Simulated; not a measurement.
Polarisabilities and homonuclear dispersion coefficients (atomic units). Code: a radial shooting solver on a logarithmic mesh with Libxc functionals. Model: scalar-relativistic Kohn-Sham, LDA (Slater exchange, VWN5 correlation), spin-polarised, spherical densities, finite nucleus; open shells are filled with parallel spins first (spin-orbit coupling, left out, can overturn this in heavy ions); Fermi nuclear charge, rms radius of each element as measured or else 0.836 A^(1/3) + 0.57 fm. Response by self-consistent Sternheimer equations with the Hartree and adiabatic LDA kernel, the relativistic mass of each level held fixed and spin-orbit coupling left out. For heavy and open-shell atoms this level of theory can miss by tens of per cent. "Uncoupled" leaves out the induced potential. Quadrupole and octupole values are given only where no p, d or f shell is open.

species  configuration  alpha1 (bohr^3)  alpha1, uncoupled  alpha2 (bohr^5)  alpha3 (bohr^7)     C6    C8  recommended alpha1
Am+       [Rn] 5f7 7s1            56.28              104.4                -                -      -     -                   -
In+      [Kr] 4d10 5s2            22.76              43.77            119.1             1191  155.4  4654                   -
Mo        [Kr] 4d5 5s1            71.27              124.0                -                -  741.4     -            87 +/- 6
Co        [Ar] 3d7 4s2            49.21              89.57                -                -  405.6     -            55 +/- 4
Pu        [Rn] 5f6 7s2            142.2              302.4                -                -      -     -          132 +/- 20
Pb            [Hg] 6p2            66.72              94.47                -                -  766.8     -            47 +/- 3

Recommended values: Schwerdtfeger and Nagle, table of static dipole polarisabilities (2023 update), measured or computed.

Cost: 6 timed runs behind this needed 0.92 to 2.6 s of wall time each (median 1.8 s), on one thread (processor not recorded).
